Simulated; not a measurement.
All-electron atom: Bh+ in [Rn] 5f14 6d4 7s2.

All-electron calculation, scalar-relativistic Kohn-Sham, LDA (Slater exchange, VWN5 correlation), spin-unpolarised, spherical densities, finite nucleus; Fermi nuclear charge, rms radius 5.97 fm (estimated from 0.836 A^(1/3) + 0.57 fm). Program: a radial shooting solver on a logarithmic mesh with Libxc functionals.

Energy parts (eV):
total: -1128182.92
kinetic: 1438245.65
electron-nucleus: -2957149.34
Hartree: 407199.89
exchange-correlation: -16479.12

Orbitals (lengths in bohr, moments of r in powers of bohr; r(max) is where P^2 peaks; r(90%) holds 90 % of the orbital's charge):
| orbital | occ. | eigenvalue (eV) | <r> | r(max) | <r^4> | r(90%) |
|---|---|---|---|---|---|---|
| 1s | 2 | -169752.2 | 0.01070 | 0.005946 | 8.325e-08 | 0.0202 |
| 2s | 2 | -33802.90 | 0.04486 | 0.03750 | 0.00001046 | 0.0707 |
| 2p | 6 | -26215.39 | 0.04412 | 0.03390 | 0.00001161 | 0.0725 |
| 3s | 2 | -8943.062 | 0.1166 | 0.1077 | 0.0003698 | 0.172 |
| 3p | 6 | -6903.524 | 0.1247 | 0.1147 | 0.0005124 | 0.187 |
| 3d | 10 | -5538.222 | 0.1146 | 0.09467 | 0.0004076 | 0.177 |
| 4s | 2 | -2487.438 | 0.2491 | 0.2387 | 0.006990 | 0.356 |
| 4p | 6 | -1825.891 | 0.2759 | 0.2633 | 0.01079 | 0.397 |
| 4d | 10 | -1306.061 | 0.2848 | 0.2659 | 0.01314 | 0.419 |
| 4f | 14 | -804.5430 | 0.2720 | 0.2249 | 0.01240 | 0.415 |
| 5s | 2 | -617.6768 | 0.4962 | 0.4787 | 0.1054 | 0.698 |
| 5p | 6 | -399.9776 | 0.5694 | 0.5429 | 0.1872 | 0.807 |
| 5d | 10 | -215.1616 | 0.6490 | 0.6002 | 0.3380 | 0.938 |
| 6s | 2 | -107.4901 | 1.051 | 0.9743 | 2.154 | 1.49 |
| 6p | 6 | -53.5249 | 1.325 | 1.187 | 5.758 | 1.90 |
| 5f | 14 | -45.9757 | 0.8299 | 0.6863 | 1.197 | 1.28 |
| 7s | 2 | -15.2251 | 2.684 | 2.353 | 97.14 | 3.87 |
| 6d | 4 | -13.2780 | 2.045 | 1.632 | 41.41 | 3.12 |
| 7p | 0 | -7.2045 | 3.819 | 3.302 | 412.2 | 5.57 |
| 7d | 0 | -2.1267 | 7.442 | 6.164 | 6722 | 11.2 |
| 6f | 0 | -0.9379 | 14.45 | 12.60 | 97190 | 22.2 |

The highest occupied level is 6d at -13.278 eV. The electron density at the nucleus is 2.554e+07 e/bohr^3 (large components only). Summed over all electrons, <r^2> = 71.91 bohr^2, which gives a Langevin (diamagnetic) susceptibility term of -57 x 10^-6 cm^3/mol.

The calculation behind this took 0.31 s (wall time) on one thread (processor not recorded).
